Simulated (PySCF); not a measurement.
## Removal energies of Sg⁷⁸⁺ from EOM-IP-GCCSD

Reference: closed-shell Sg⁷⁸⁺, [Ar] 3d10; one electron is removed. Calculated with PySCF 2.14, two-component X2C-1e with screened spin-orbit coupling, an uncontracted even-tempered set (17 s from 11 bohr⁻², ratio 2.6; 15 p from 14 bohr⁻², ratio 2.6; 10 d from 14 bohr⁻², ratio 2.6; 5 f from 15 bohr⁻², ratio 2.8); frozen [Ar]; the 90 highest virtual spinors dropped; of the others 70 kept and the rest restored at second order. No Breit or QED terms. Binding energies in eV.

| level | Koopmans |
| --- | --- |
| 3d3/2 | 11064.3 |
| 3d5/2 | 10688.1 |

Question: How does correlation move these levels?

Answer: 3d3/2: second order 11063.5, EOM-CCSD 11063.6; 3d5/2: second order 10687.7, EOM-CCSD 10687.7.

For comparison, the ionisation energy of Sg⁷⁸⁺ is 10680 ± 120 eV (theoretical estimate listed by NIST; NIST Atomic Spectra Database, ionization energies).

Time and hardware: the PySCF run behind this took 3.3 s of wall time on one thread of Arm Neoverse V1. The host was shared, so the time is rough. Work shared with other runs, such as the integrals, isn't counted.
